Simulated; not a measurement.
**Nudged elastic band run: GeH$_{2}$OS**

The input (input.yaml):

```yaml
crystal:
  periodic: [false, false, false]
  atoms:
    - { symbol: O, position_ang: [-1.34305, -1.003537, 0.403026] }
    - { symbol: Ge, position_ang: [-0.909332, 0.637357, -0.166012] }
    - { symbol: S, position_ang: [1.342314, 0.33975, -0.208263] }
    - { symbol: H, position_ang: [-0.639474, -1.640951, 0.567276] }
    - { symbol: H, position_ang: [1.599542, 1.593781, -0.637427] }
basis:
  gaussian: { orbitals: def2-SVPD }
hamiltonian:
  xc: r2scanh
neb:
  order_check: false
  images: 7
  f_tol: 0.05
  max_iterations: 60
  final_atoms:
    - { symbol: O, position_ang: [-1.18460622, -0.47321492, 0.21770986] }
    - { symbol: Ge, position_ang: [0.30553175, 0.39237807, -0.16110482] }
    - { symbol: S, position_ang: [2.17401887, -0.37352699, -0.02682063] }
    - { symbol: H, position_ang: [-1.03296878, -1.38138973, 0.50737223] }
    - { symbol: H, position_ang: [-0.21197561, 1.76215358, -0.57855664] }
  initial_path:
    images:
      - { positions_ang: [[-1.34305, -1.003537, 0.403026], [-0.909332, 0.637357, -0.166012], [1.342314, 0.33975, -0.208263], [-0.639474, -1.640951, 0.567276], [1.599542, 1.593781, -0.637427]] }
      - { positions_ang: [[-1.3329666, -1.00483579, 0.32638963], [-0.78449614, 0.61594462, -0.1511385], [1.4292027, 0.27146265, -0.28717318], [-0.69898849, -1.57970013, 0.64479162], [1.43724853, 1.62352864, -0.57426957]] }
      - { positions_ang: [[-1.32288321, -1.00613457, 0.24975326], [-0.65966028, 0.59453224, -0.136265], [1.51609139, 0.20317531, -0.36608336], [-0.75850298, -1.51844925, 0.72230725], [1.27495507, 1.65327629, -0.51111215]] }
      - { positions_ang: [[-1.31279981, -1.00743336, 0.17311689], [-0.53482441, 0.57311986, -0.12139149], [1.60298009, 0.13488796, -0.44499354], [-0.81801746, -1.45719838, 0.79982287], [1.1126616, 1.68302393, -0.44795472]] }
      - { positions_ang: [[-1.30271641, -1.00873215, 0.09648052], [-0.40998855, 0.55170747, -0.10651799], [1.68986878, 0.06660061, -0.52390372], [-0.87753195, -1.39594751, 0.8773385], [0.95036814, 1.71277157, -0.38479729]] }
      - { positions_ang: [[-1.27318887, -0.87485284, 0.12678785], [-0.23110848, 0.51187512, -0.1201647], [1.8109063, -0.04343129, -0.39963295], [-0.91639116, -1.39230806, 0.78484693], [0.6597822, 1.72511707, -0.43323713]] }
      - { positions_ang: [[-1.24366132, -0.74097353, 0.15709519], [-0.0522284, 0.47204277, -0.13381141], [1.93194382, -0.15346319, -0.27536218], [-0.95525037, -1.38866862, 0.69235536], [0.36919626, 1.73746257, -0.48167697]] }
      - { positions_ang: [[-1.21413377, -0.60709423, 0.18740252], [0.12665167, 0.43221042, -0.14745811], [2.05298135, -0.26349509, -0.1510914], [-0.99410958, -1.38502917, 0.5998638], [0.07861032, 1.74980808, -0.5301168]] }
      - { positions_ang: [[-1.18460622, -0.47321492, 0.21770986], [0.30553175, 0.39237807, -0.16110482], [2.17401887, -0.37352699, -0.02682063], [-1.03296878, -1.38138973, 0.50737223], [-0.21197561, 1.76215358, -0.57855664]] }
```

Run as:

```bash
$ dft run input.yaml --threads 2 --pin off --max-ram 3072MiB --backend cpu --events-out ev --progress --plain --runs-dir out
```

Output, in part (warnings, iteration lines, the closing report on the highest movable image, with atoms numbered from 0):

```
NEB end point (image 0): max|allowed force component| = 4.600e-3 eV/Å (the criterion of neb.relax_end_points is 1.000e-2)
NEB end point (image 8): max|allowed force component| = 1.234e-2 eV/Å (the criterion of neb.relax_end_points is 1.000e-2)
NEB iter   1: max|band force component| = 3.854e0 eV/Å  barrier→ = 2.8711 eV  barrier← = 2.3671 eV  Δτ_max = 0.1884 Å  (245 SCF iters)
NEB iter   2: max|band force component| = 1.309e0 eV/Å  barrier→ = 2.5623 eV  barrier← = 2.0584 eV  Δτ_max = 0.1900 Å  (217 SCF iters)
NEB iter   3: max|band force component| = 6.131e-1 eV/Å  barrier→ = 2.5111 eV  barrier← = 2.0071 eV  Δτ_max = 0.0696 Å  (224 SCF iters)
NEB iter   4: max|band force component| = 9.913e-1 eV/Å  barrier→ = 2.5724 eV  barrier← = 2.0684 eV  Δτ_max = 0.0238 Å  (215 SCF iters)
NEB iter   5: max|band force component| = 6.646e-1 eV/Å  barrier→ = 2.5659 eV  barrier← = 2.0619 eV  Δτ_max = 0.0347 Å  (195 SCF iters)
NEB iter   6: max|band force component| = 3.549e-1 eV/Å  barrier→ = 2.5572 eV  barrier← = 2.0532 eV  CI = image 4  Δτ_max = 0.0354 Å  (197 SCF iters)
NEB iter   7: max|band force component| = 1.255e-1 eV/Å  barrier→ = 2.5639 eV  barrier← = 2.0599 eV  CI = image 4  Δτ_max = 0.0289 Å  (203 SCF iters)
NEB iter   8: max|band force component| = 1.210e-1 eV/Å  barrier→ = 2.5609 eV  barrier← = 2.0569 eV  CI = image 4  Δτ_max = 0.0144 Å  (194 SCF iters)
NEB iter   9: max|band force component| = 9.791e-2 eV/Å  barrier→ = 2.5590 eV  barrier← = 2.0550 eV  CI = image 4  Δτ_max = 0.0287 Å  (189 SCF iters)
NEB iter  10: max|band force component| = 1.104e-1 eV/Å  barrier→ = 2.5548 eV  barrier← = 2.0508 eV  CI = image 4  Δτ_max = 0.0287 Å  (201 SCF iters)
NEB iter  11: max|band force component| = 1.194e-1 eV/Å  barrier→ = 2.5501 eV  barrier← = 2.0461 eV  CI = image 4  Δτ_max = 0.0287 Å  (199 SCF iters)
NEB iter  12: max|band force component| = 1.292e-1 eV/Å  barrier→ = 2.5449 eV  barrier← = 2.0409 eV  CI = image 4  Δτ_max = 0.0568 Å  (199 SCF iters)
NEB iter  13: max|band force component| = 1.623e-1 eV/Å  barrier→ = 2.5340 eV  barrier← = 2.0300 eV  CI = image 4  Δτ_max = 0.1111 Å  (204 SCF iters)
NEB iter  14: max|band force component| = 1.279e-1 eV/Å  barrier→ = 2.5184 eV  barrier← = 2.0144 eV  CI = image 4  Δτ_max = 0.0803 Å  (210 SCF iters)
NEB iter  15: max|band force component| = 6.933e-2 eV/Å  barrier→ = 2.5094 eV  barrier← = 2.0054 eV  CI = image 4  Δτ_max = 0.0301 Å  (206 SCF iters)
NEB iter  16: max|band force component| = 6.631e-2 eV/Å  barrier→ = 2.5084 eV  barrier← = 2.0044 eV  CI = image 4  Δτ_max = 0.0157 Å  (191 SCF iters)
NEB iter  17: max|band force component| = 3.101e-2 eV/Å  barrier→ = 2.5083 eV  barrier← = 2.0043 eV  CI = image 4  Δτ_max = 0.0000 Å  (372 SCF iters)
Total energy: -69418.04512868 eV, -2551.0661052382 hartree
Atom 0 at    -1.311517    -0.692624     0.375396 Å, force    -0.009949     0.004804     0.001081 eV/Å
Atom 1 at    -0.123563     0.637451     0.336630 Å, force    -0.005131    -0.025269     0.012838 eV/Å
Atom 2 at     1.850849     0.051116    -0.208965 Å, force     0.002954    -0.005148     0.004259 eV/Å
Atom 3 at    -0.885438    -1.559193     0.312826 Å, force     0.010173     0.006964     0.000003 eV/Å
Atom 4 at     0.519668     1.489649    -0.857286 Å, force     0.001953     0.018650    -0.018181 eV/Å
Dipole moment:    -0.129474     0.036685     0.055009 e Å
```

The forces met the threshold. A vibrational analysis at the climbing image gives one clearly imaginary mode, 1159i cm⁻¹: a first-order saddle point. The orbitals stay closed-shell, which can raise the energy where a bond breaks towards radicals; this wasn't checked here.

Final band (atoms are numbered from 1 in the order of the input):

| image | path coordinate (Å) | energy (eV) | S3–H5 (Å) | Ge2–H5 (Å) |
| --- | --- | --- | --- | --- |
| 0 | 0.00 | 0.00 | 1.35 | 2.73 |
| 1 | 0.44 | 0.09 | 1.35 | 2.58 |
| 2 | 0.88 | 0.38 | 1.36 | 2.27 |
| 3 | 1.32 | 1.37 | 1.57 | 1.82 |
| 4 | 1.76 | 2.51 | 2.06 | 1.60 |
| 5 | 2.09 | 2.03 | 2.42 | 1.53 |
| 6 | 2.43 | 1.23 | 2.75 | 1.51 |
| 7 | 2.76 | 0.68 | 3.04 | 1.51 |
| 8 | 3.10 | 0.50 | 3.25 | 1.52 |

The run took 5.8 min on 2 threads of Arm Neoverse V2 (shared host), peak memory 0.27 GiB.
